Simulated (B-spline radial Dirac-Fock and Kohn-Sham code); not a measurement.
# Magnetic form factor of the 4f shell of Am⁴²⁺

System: Am⁴²⁺, configuration 1s2 2s2 2p6 3s2 3p6 3d10 4s2 4p6 4d10 4f7.

These are calculated numbers from a radial atomic solver; the model is relativistic Hartree-Fock (Dirac-Fock) wave functions, averaged over the configuration. ⟨j_K⟩ is the integral of the 4f radial density with the spherical Bessel function j_K(4πsr), s = sin θ/λ.

Hund's rules give S = 7/2, L = 0, J = 7/2 for 4f7, so g = 2.000, and the dipole approximation is F = ⟨j0⟩ + C₂⟨j2⟩ with C₂ = (2 − g)/g = 0.000.

```tsv
s (Å⁻¹)	⟨j0⟩	⟨j2⟩	⟨j4⟩	⟨j6⟩	F (dipole)
0	1.0000	0.0000	0.0000	0.0000	1.0000
0.05	0.9981	0.0007	0.0000	0.0000	0.9981
0.1	0.9926	0.0030	0.0000	0.0000	0.9926
0.15	0.9833	0.0066	0.0000	0.0000	0.9833
0.2	0.9706	0.0117	0.0001	0.0000	0.9706
0.25	0.9544	0.0181	0.0001	0.0000	0.9544
0.3	0.9349	0.0257	0.0003	0.0000	0.9349
0.35	0.9125	0.0344	0.0005	0.0000	0.9125
0.4	0.8872	0.0440	0.0008	0.0000	0.8872
0.45	0.8593	0.0545	0.0013	0.0000	0.8593
0.5	0.8291	0.0657	0.0019	0.0000	0.8291
0.6	0.7631	0.0896	0.0037	0.0001	0.7631
0.7	0.6914	0.1143	0.0065	0.0002	0.6914
0.8	0.6164	0.1387	0.0103	0.0005	0.6164
0.9	0.5405	0.1616	0.0153	0.0009	0.5405
1	0.4657	0.1820	0.0214	0.0016	0.4657
1.1	0.3938	0.1994	0.0286	0.0025	0.3938
1.2	0.3262	0.2130	0.0367	0.0039	0.3262
1.4	0.2080	0.2287	0.0546	0.0078	0.2080
1.6	0.1153	0.2292	0.0730	0.0136	0.1153
```

Radial moments of the shell: ⟨r²⟩ = 0.1013, ⟨r⁴⟩ = 0.01645, ⟨r⁶⟩ = 0.003928 in powers of bohr.
